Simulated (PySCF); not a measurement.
Isomers of C6H10O2.

All values: PBE0/def2-SVPD (PySCF) at GFN2-xTB geometries, gas phase, one conformer each. Core orbitals are frozen in the response; Δα² is half the sum of the squared differences of the principal polarisabilities.

Question: Rank by dipole moment, lowest first.
A. `[CH3:1][CH:2]([CH3:3])[C@@H:4]1[CH2:5][O:6][C:7]1=[O:8]` with C1–C2–C4–C5 166°
B. `[CH2:1]=[C:2]([CH2:3][CH3:4])[C:5](=[O:6])[O:7][CH3:8]` with C1–C2–C3–C4 -105°, C1–C2–C5–O6 9°, C2–C5–O7–C8 180°
C. `[CH2:1]=[CH:2][O:3][C:4](=[O:5])[CH2:6][CH2:7][CH3:8]` with C1–C2–O3–C4 180°, C2–O3–C4–O5 0°, O3–C4–C6–C7 180°, C4–C6–C7–C8 180°
D. `[CH3:1][CH2:2][CH2:3][C:4](=[O:5])[C:6]([CH3:7])=[O:8]` with C1–C2–C3–C4 178°, C2–C3–C4–O5 -1°, C3–C4–C6–C7 -175°
E. `[CH3:1][O:2][C@@H:3]1[CH2:4][CH2:5][C@@H:6]2[O:7][C@H:8]12` with C1–O2–C3–C4 -176°, O2–C3–C4–C5 -153°, C3–C4–C5–C6 28°, C4–C5–C6–O7 46°, C5–C6–O7–C8 -98°
F. `[CH:1]#[C:2][CH2:3][CH2:4][O:5][CH2:6][O:7][CH3:8]` with C2–C3–C4–O5 73°, C3–C4–O5–C6 -178°, C4–O5–C6–O7 -67°, O5–C6–O7–C8 -67°

Answer: D (0.39 D), F (0.82 D), C (1.71 D), B (2.00 D), E (2.54 D), A (4.30 D).

Question: Rank by HOMO–LUMO gap, highest first.
A. `[CH3:1][CH2:2][CH2:3][C:4](=[O:5])[C:6]([CH3:7])=[O:8]` with C1–C2–C3–C4 178°, C2–C3–C4–O5 -1°, C3–C4–C6–C7 -175°
B. `[CH3:1][CH2:2]/[CH:3]=[C:4](\[CH3:5])[C:6](=[O:7])[OH:8]` with C1–C2–C3–C4 113°, C3–C4–C6–O7 178°, C4–C6–O8–H 180° (trans-2-methyl-2-pentenoic acid)
C. `[CH:1]#[C:2][CH2:3][CH2:4][O:5][CH2:6][O:7][CH3:8]` with C2–C3–C4–O5 73°, C3–C4–O5–C6 -178°, C4–O5–C6–O7 -67°, O5–C6–O7–C8 -67°
D. `[CH2:1]=[CH:2][O:3][C:4](=[O:5])[CH2:6][CH2:7][CH3:8]` with C1–C2–O3–C4 180°, C2–O3–C4–O5 0°, O3–C4–C6–C7 180°, C4–C6–C7–C8 180°
E. `[CH2:1]=[C:2]([CH2:3][CH3:4])[C:5](=[O:6])[O:7][CH3:8]` with C1–C2–C3–C4 -105°, C1–C2–C5–O6 9°, C2–C5–O7–C8 180°
F. `[CH3:1][CH:2]([CH3:3])[C@@H:4]1[CH2:5][O:6][C:7]1=[O:8]` with C1–C2–C4–C5 166° (alpha-isopropyl-beta-propiolactone)

Answer: C (8.32 eV), F (8.07 eV), D (6.99 eV), E (6.51 eV), B (6.31 eV), A (4.71 eV).

Question: Rank by mean static polarisability, highest first.
A. `[CH3:1][CH2:2][CH2:3][C:4](=[O:5])[C:6]([CH3:7])=[O:8]` with C1–C2–C3–C4 178°, C2–C3–C4–O5 -1°, C3–C4–C6–C7 -175°
B. `[CH3:1][CH:2]([CH3:3])[C@@H:4]1[CH2:5][O:6][C:7]1=[O:8]` with C1–C2–C4–C5 166°
C. `[CH3:1][CH2:2]/[CH:3]=[C:4](\[CH3:5])[C:6](=[O:7])[OH:8]` with C1–C2–C3–C4 113°, C3–C4–C6–O7 178°, C4–C6–O8–H 180°
D. `[CH2:1]=[C:2]([CH2:3][CH3:4])[C:5](=[O:6])[O:7][CH3:8]` with C1–C2–C3–C4 -105°, C1–C2–C5–O6 9°, C2–C5–O7–C8 180°

Answer: C (12.26 Å³), D (11.91 Å³), A (11.45 Å³), B (11.12 Å³).

All values together:

| SMILES | μ (D) | HOMO (eV) | LUMO (eV) | α (Å³) | Δα (Å³) |
| --- | --- | --- | --- | --- | --- |
| CO[C@@H]1CC[C@@H]2O[C@@H]21 | 2.54 | -7.28 | 0.70 | 11.02 | 3.16 |
| CC(C)[C@@H]1COC1=O | 4.30 | -8.06 | 0.01 | 11.12 | 3.01 |
| CC/C=C(\C)C(=O)O | 2.65 | -7.53 | -1.22 | 12.26 | 6.32 |
| C=C(CC)C(=O)OC | 2.00 | -7.77 | -1.25 | 11.91 | 4.64 |
| CCCC(=O)C(C)=O | 0.39 | -7.17 | -2.46 | 11.45 | 4.33 |
| C=COC(=O)CCC | 1.71 | -7.45 | -0.46 | 12.24 | 7.10 |
| C#CCCOCOC | 0.82 | -7.72 | 0.59 | 11.93 | 4.62 |

Conformers: `[CH3:1][O:2][C@@H:3]1[CH2:4][CH2:5][C@@H:6]2[O:7][C@H:8]12` with C1–O2–C3–C4 -176°, O2–C3–C4–C5 -153°, C3–C4–C5–C6 28°, C4–C5–C6–O7 46°, C5–C6–O7–C8 -98°; `[CH3:1][CH:2]([CH3:3])[C@@H:4]1[CH2:5][O:6][C:7]1=[O:8]` with C1–C2–C4–C5 166°; `[CH3:1][CH2:2]/[CH:3]=[C:4](\[CH3:5])[C:6](=[O:7])[OH:8]` with C1–C2–C3–C4 113°, C3–C4–C6–O7 178°, C4–C6–O8–H 180°; `[CH2:1]=[C:2]([CH2:3][CH3:4])[C:5](=[O:6])[O:7][CH3:8]` with C1–C2–C3–C4 -105°, C1–C2–C5–O6 9°, C2–C5–O7–C8 180°; `[CH3:1][CH2:2][CH2:3][C:4](=[O:5])[C:6]([CH3:7])=[O:8]` with C1–C2–C3–C4 178°, C2–C3–C4–O5 -1°, C3–C4–C6–C7 -175°; `[CH2:1]=[CH:2][O:3][C:4](=[O:5])[CH2:6][CH2:7][CH3:8]` with C1–C2–O3–C4 180°, C2–O3–C4–O5 0°, O3–C4–C6–C7 180°, C4–C6–C7–C8 180°; `[CH:1]#[C:2][CH2:3][CH2:4][O:5][CH2:6][O:7][CH3:8]` with C2–C3–C4–O5 73°, C3–C4–O5–C6 -178°, C4–O5–C6–O7 -67°, O5–C6–O7–C8 -67°.

Cost: 7 timed runs behind this (TDDFT PBE0/def2-SVPD; inputs of 18 atoms) took 41 to 87 s of wall time each (median 51 s), on one thread of various Arm Neoverse and Intel Xeon processors. The hosts were shared with other jobs.
